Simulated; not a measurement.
Correlation energies from several functionals, in hartree. Species: Ac2+ [Rn] 7s1; Sr [Kr] 5s2; Li+ [He]; N3+ [He] 2s2; Ag+ [Kr] 4d10. Calculated with a radial shooting solver on a logarithmic mesh with Libxc functionals: non-relativistic Kohn-Sham, PBE, spin-polarised, spherical densities, point nucleus. Every spin shell is full or empty, so the densities are truly spherical. Functionals are evaluated on that one density, not self-consistently.

| functional | Ac2+ | Sr | Li+ | N3+ | Ag+ |
|---|---|---|---|---|---|
| PW92 | -9.2125 | -3.4411 | -0.13413 | -0.29214 | -4.4112 |
| VWN5 | -9.2489 | -3.4562 | -0.13477 | -0.29344 | -4.4307 |
| PZ | -9.2236 | -3.4395 | -0.13351 | -0.29173 | -4.4089 |
| Wigner | -4.6895 | -1.9973 | -0.10135 | -0.20357 | -2.4688 |
| Chachiyo | -9.1163 | -3.3924 | -0.13087 | -0.28622 | -4.3520 |
| LYP | -4.7573 | -1.8350 | -0.047682 | -0.11995 | -2.3445 |
| PW91 | -5.8345 | -2.0057 | -0.049990 | -0.11329 | -2.6538 |
| AM05 | -8.6955 | -3.1806 | -0.11681 | -0.25631 | -4.1064 |
| OP (B88) | -4.6687 | -1.7662 | -0.060454 | -0.12857 | -2.2817 |
| TPSS | -5.4339 | -1.8531 | -0.045239 | -0.10062 | -2.4586 |
| SCAN | -5.4759 | -1.8560 | -0.040212 | -0.099984 | -2.4497 |
| Tao-Mo | -5.3214 | -1.7687 | -0.030653 | -0.077272 | -2.3718 |

Cost: 5 timed runs behind this took 0.12 to 0.46 s of wall time each (median 0.28 s), on one thread (processor not recorded).
